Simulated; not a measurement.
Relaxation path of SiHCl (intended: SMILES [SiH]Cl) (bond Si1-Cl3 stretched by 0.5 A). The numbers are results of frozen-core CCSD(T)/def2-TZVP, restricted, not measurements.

SMILES: [SiH]Cl
```xyz
3

Si     0.2902    -0.0909     0.8817
H      1.3342    -0.3391    -0.1413
Cl    -1.6243     0.4300    -0.7404
```
Charge 0, spin multiplicity 1.

Energy above the end point at the optimiser's evaluations (trial steps that it rejected included):

| evaluation | kcal/mol |
|---|---|
| 1 | 23.12 |
| 2 | 3.97 |
| 3 | 4.19 |
| 4 | 0.22 |
| 5 | 0.03 |
| 6 | 0.02 |
| 7 | 0.00 |
| 8 | 0.00 |

Distances along the way (Å):

```tsv
evaluation	Si1–Cl3	Si1–H2
1	2.56	1.48
2	2.24	1.51
3	1.95	1.52
5	2.07	1.52
6	2.09	1.53
8	2.08	1.52
```

Outcome: the intended bonds are there; minimum (Cs). The log notes that the restricted HF determinant, a minimum among restricted ones, is lowered by spin polarisation, as is common in HF with low-lying triplets, stretched bonds or diradicals.
